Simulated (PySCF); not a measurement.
Family: O-capped tin trimers [(RSn)3O(OH)3(HCO2)3]+. All species are isolated molecules in the gas phase. Each species was relaxed from one start; no search for lower structures was made at this level. In the def2 sets, heavy atoms carry core potentials.

The S1–T1 gap (TDA) from two functionals at the same geometries (PBE0-D3(BJ)/def2-SVP), both in PySCF: PBE-D3(BJ)/def2-SVP and B3LYP-D3(BJ)/def2-SVP. B3LYP has the VWN-RPA correlation part, as in Gaussian. Excitations are Tamm–Dancoff values on a coarser integration grid. The basis has no diffuse functions, so Rydberg states are missing or too high.

| species | PBE-D3(BJ)/def2-SVP (eV) |
|---|---|
| R = CH3 | 0.34 |
| R = i-C3H7 | 0.31 |
| R = CF3 | 0.38 |

**Question.** What does B3LYP-D3(BJ)/def2-SVP give for each?

**Answer.** 
- R = CH3: 0.54
- R = i-C3H7: 0.67
- R = CF3: 0.77
Over these rows, drawn at random from the members with no instability flagged (it was tested for open shells, ions and some series alone), PBE minus B3LYP-D3(BJ): mean -0.32 eV, from -0.39 eV to -0.20 eV.
